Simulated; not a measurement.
A set of 12 reactions (isomerisation), with CCSD(T)/CBS values in kJ/mol:

```json
{"reaction": "`FC1(F)O[CH]1[AlH2]` → `C[C]1(F)[O][Al]1[F]`", "ΔE": "-342.1"}
{"reaction": "`C1=N[SiH2]O[SiH2]1` → `O=C[SiH]1N[SiH2]1`", "ΔE": "285.5"}
{"reaction": "`C/C(F)=C1\\O[SiH2]1` → `C#C[SiH](F)OC`", "ΔE": "-294.6"}
{"reaction": "`FC1(F)O[CH]1[AlH2]` → `F[CH]1O[CH2][Al]1[F]`", "ΔE": "-249.3"}
{"reaction": "`C1[SiH2][AlH][SiH2]1` → `[CH3][Al]1[SiH2][SiH2]1`", "ΔE": "46.6"}
{"reaction": "`CC1[SiH2][SiH2]1` → `C1[SiH2]C[SiH2]1`", "ΔE": "-140.3"}
{"reaction": "`C[B]1[O][GeH2]1` → `B1[CH2][GeH2][O]1`", "ΔE": "-45.2"}
{"reaction": "`Oc1cccnc1` → `[O-][n+]1ccccc1`", "ΔE": "162.8"}
{"reaction": "`C=C1CCC1=C` → `CC1C=CC=C1`", "ΔE": "-103.7"}
{"reaction": "`N/C=N/[SiH3]` → `N=C[SiH2]N`", "ΔE": "11.9"}
{"reaction": "`C[SiH]1C=N1` → `N=C1C[SiH2]1`", "ΔE": "102.0"}
{"reaction": "`CNC(N)[SiH3]` → `C[SiH](N)CN`", "ΔE": "-191.6"}
```

Isolated molecules relaxed with PBE0-D4/def2-TZVP; ΔE leaves out vibrations. CBS: MP2 limit from def2 TZ/QZ plus the TZ coupled-cluster correction, frozen cores. Double bonds are as drawn, so ΔE can hold a change between cis and trans. DFT in def2-TZVPP. B3LYP here is the variant with VWN-RPA as its local correlation; programs differ in this. For Ge outer-core shells are correlated without core-valence functions, which leaves a few kJ/mol of doubt a bond. Scalar relativity is left out up to krypton. Each species was taken in one conformer, which may not be the lowest. Close contacts that the SMILES don't draw, and that count in the energies: Al···O 2.33 Å in `F[CH]1O[CH2][Al]1[F]`.

**Question.** Give the mean, mean absolute and largest difference (level minus CCSD(T)/CBS, kJ/mol) for: PBE-D4, PBE0-D4, B3LYP-D4, ωB97M-V, B2PLYP, PBE, PBE0, HF/def2-TZVPP, MP2/def2-TZVPP, SCS-MP2/def2-TZVPP, CCSD/def2-TZVPP, HF/def2-QZVPP, MP2/def2-QZVPP, HF/CBS(def2). (Best estimate.)

**Answer.** The program gave:
```
             level  mean  mean absolute  largest
            PBE-D4   6.4           25.5     71.0
           PBE0-D4   6.8           16.7     52.8
          B3LYP-D4   4.6           10.8     21.5
           ωB97M-V   5.3            7.5     21.9
            B2PLYP   1.9            5.3     12.9
               PBE   6.2           26.6     71.4
              PBE0   6.7           17.5     53.2
     HF/def2-TZVPP  10.4           22.7     46.0
    MP2/def2-TZVPP  -1.1            5.2     -9.2
SCS-MP2/def2-TZVPP   1.7            5.8    -11.6
   CCSD/def2-TZVPP   3.4            5.8     15.1
     HF/def2-QZVPP   9.8           22.7     42.7
    MP2/def2-QZVPP  -2.9            7.1    -13.3
      HF/CBS(def2)   9.7           22.7     42.3
```

The largest T1 diagnostic in the set is 0.018, for `[O-][n+]1ccccc1` (customary mark 0.02).

CCSD(T)/CBS is a level of theory with its own doubt, and the functionals carry their triple-zeta basis error, so these figures describe this set and don't rank the functionals.

Wall times of runs on species here (9 to 15 atoms): PBE-D4/def2-TZVPP single point (23 runs), 1.4 to 7.5 s each; B3LYP-D4/def2-TZVPP single point (23 runs), 2.4 to 17 s each; B97M-V/def2-TZVPP single point (17 runs), 4.2 to 18 s each; MP2/def2-QZVPP single point (23 runs), 11 to 72 s each; PBE0-D4/def2-TZVP relaxation (23 runs), 12 to 67 s each; CCSD(T)/def2-TZVPP single point (23 runs), 28 s to 20 min each. They ran on 2 to 4 threads of various AMD EPYC, Arm Neoverse and Intel Xeon processors (where recorded). Some hosts were shared with other jobs. The program was a development build.
